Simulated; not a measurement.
Geometry optimisation, DFT PBE-D3(BJ), scalar-relativistic, plane waves, PAW.

Input:

```yaml
crystal:
  lattice:
    - [7.53, 0.0, 0.0]
    - [-3.765, 6.521171, 0.0]
    - [0.0, 0.0, 12.0]
  atoms:
    - { symbol: B, position: [0.0, 0.0, 0.0833333] }
    - { symbol: "N", position: [0.2222222, 0.1111111, 0.0833333] }
    - { symbol: B, position: [0.0, 0.3333333, 0.0833333] }
    - { symbol: "N", position: [0.2222222, 0.4444444, 0.0833333] }
    - { symbol: B, position: [0.0, 0.6666667, 0.0833333] }
    - { symbol: "N", position: [0.2222222, 0.7777778, 0.0833333] }
    - { symbol: B, position: [0.3333333, 0.0, 0.0833333] }
    - { symbol: "N", position: [0.5555556, 0.1111111, 0.0833333] }
    - { symbol: B, position: [0.3333333, 0.3333333, 0.0833333] }
    - { symbol: "N", position: [0.5555556, 0.4444444, 0.0833333] }
    - { symbol: B, position: [0.3333333, 0.6666667, 0.0833333] }
    - { symbol: "N", position: [0.5555556, 0.7777778, 0.0833333] }
    - { symbol: B, position: [0.6666667, 0.0, 0.0833333] }
    - { symbol: "N", position: [0.8888889, 0.1111111, 0.0833333] }
    - { symbol: B, position: [0.6666667, 0.3333333, 0.0833333] }
    - { symbol: "N", position: [0.8888889, 0.4444444, 0.0833333] }
    - { symbol: B, position: [0.6666667, 0.6666667, 0.0833333] }
    - { symbol: "N", position: [0.8888889, 0.7777778, 0.0833333] }
    - { symbol: Si, position: [0.4366905, 0.2219961, 0.2875] }
    - { symbol: H, position: [0.5963422, 0.4252556, 0.24643] }
    - { symbol: H, position: [0.2336156, 0.1784491, 0.24643] }
    - { symbol: H, position: [0.4802828, 0.0624991, 0.24643] }
    - { symbol: H, position: [0.4366905, 0.2219961, 0.4108333] }
basis:
  ecutwfc: 420.0
kpoints:
  mp_grid: { grid: [2, 2, 1] }
hamiltonian:
  xc: pbe
  dispersion: d3bj
  pseudopotentials: { kind: paw, paw: { folder: soft_1 } }
scf:
  occupations: { method: fermi_dirac, width: 0.02 }
  lower_state_search: "off"
relax:
  f_tol: 0.03
  max_steps: 60
  adjacent_minimum: "off"
```

Run as:

```bash
$ dft run input.yaml --threads 1 --pin off --max-ram 3072MiB --backend cpu --events-out ev --progress --plain --runs-dir out
```

Problem. Where does it end, and by what steps?

Solution. It converged. The force dipped under the threshold on the way, but the program's further checks kept it going. Limits of this set-up: slab without dipole correction. After 17 steps the energy has fallen by 2.070 eV; H22 moved furthest, 1.37 Å.

```csv
step,energy less start (eV),largest force component (eV/Å),accepted
0,0.0000,2.622,yes
1,-1.2605,0.761,yes
2,-1.7305,0.627,yes
3,-1.9388,0.273,yes
4,-2.0350,0.142,yes
5,-2.0546,0.170,yes
6,-2.0556,0.212,yes
7,-2.0611,0.006,yes
8,-2.0611,0.006,yes
9,-2.0619,0.029,yes
10,-2.0624,0.120,yes
11,-2.0638,0.077,yes
12,-2.0653,0.006,yes
13,-2.0653,0.006,yes
14,-2.0668,0.107,yes
15,-2.0684,0.056,yes
16,-2.0695,0.031,yes
17,-2.0704,0.030,yes
```

```xyz
23
Lattice="7.5300 0.0000 0.0000 -3.7650 6.5212 0.0000 0.0000 0.0000 12.0000" Properties=species:S:1:pos:R:3
B 0.055 0.036 0.768
N 1.310 0.760 0.757
B -1.200 2.209 0.768
N 0.055 2.934 0.763
B -2.455 4.383 0.768
N -1.200 5.108 0.763
B 2.565 0.035 0.759
N 3.820 0.760 0.760
B 1.309 2.210 0.758
N 2.565 2.934 0.758
B 0.055 4.383 0.766
N 1.310 5.108 0.770
B 5.075 0.036 0.769
N 6.330 0.760 0.772
B 3.820 2.209 0.762
N 5.075 2.934 0.768
B 2.565 4.383 0.768
N 3.820 5.108 0.772
Si 2.256 1.320 4.295
H 3.389 2.157 3.801
H 0.964 1.889 3.807
H 2.410 -0.077 3.790
H 2.259 1.311 5.787
```

The run took 110 s on 1 thread of Arm Neoverse V2, with other jobs on the host, peak memory 0.69 GiB.
